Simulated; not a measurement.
## A basis-limit estimate, worked out

An elementary step of CH₃BClFO, closed shell (CH₃BClFO ([CH3][O][B]([F])[Cl]) → CH₂BFO ([F][B]1[CH2][O]1) + HCl; B–Cl, C–H broken or loosened, B–C, Cl–H formed or tightened). “Start” and “end” are the PBE0-D4/def2-TZVP structures reached by relaxing down either side of its saddle point, with the molecules still in contact.

Program: an electronic-structure code. Basis: def2-TZVPP and def2-QZVPP. Cores are frozen in the correlated methods.

Energies in eV:

| quantity | end | start |
| --- | --- | --- |
| Hartree–Fock, triple zeta (X = 3) | -19000.71916 | -19003.64954 |
| Hartree–Fock, quadruple zeta (X = 4) | -19001.36676 | -19004.29635 |
| MP2 correlation, X = 3 | -25.70307 | -25.47167 |
| MP2 correlation, X = 4 | -27.87975 | -27.65503 |
| CCSD(T) correlation, X = 3 | -27.55007 | -27.29887 |

Question: Work out the step energy at the basis limit: extrapolate Hartree–Fock as E(X) = E∞ + A exp(−7.88 √X) and the MP2 correlation as E(X) = E∞ + B X^−2.97 (the exponents that Neese and Valeev fitted for def2-TZVPP and QZVPP), then add CCSD(T) − MP2 in triple zeta.

Answer: Each step is linear, so take the differences first (end − start): Hartree–Fock 2.93038 (X = 3) and 2.92959 (X = 4); MP2 correlation -0.23140 and -0.22472; CCSD(T) correlation -0.25120.
Two points give E∞ = E(4) + w [E(4) − E(3)], with w = 1/(exp(7.88 (2 − √3)) − 1) = 0.1377 for Hartree–Fock and w = 1/((4/3)^2.97 − 1) = 0.7407 for the correlation.
Hartree–Fock: 2.92959 + 0.1377 × (-0.00079) = 2.9295 eV.
MP2 correlation: -0.22472 + 0.7407 × 0.00668 = -0.2198 eV.
CCSD(T) − MP2: -0.25120 − (-0.23140) = -0.0198 eV.
Sum: 2.9295 + (-0.2198) + (-0.0198) = 2.6899 eV, or 62.03 kcal/mol. Plain CCSD(T) in triple zeta gives 2.6792 eV, so the larger basis shifts the result by 0.0107 eV.

The T1 diagnostic stays at or below 0.014.

Labels in which every atom is bracketed show which atoms are joined, not bond orders.

For scale, one of the runs: CCSD(T)/def2-TZVPP, 208 basis functions, launched by `dft run in.yaml --threads 4 --pin off --events-out ev --progress --plain --max-ram 9574MiB`. Time: 86 s of wall clock on 4 CPU threads of an Intel Xeon; the host was shared. Peak host memory: 3 GiB.
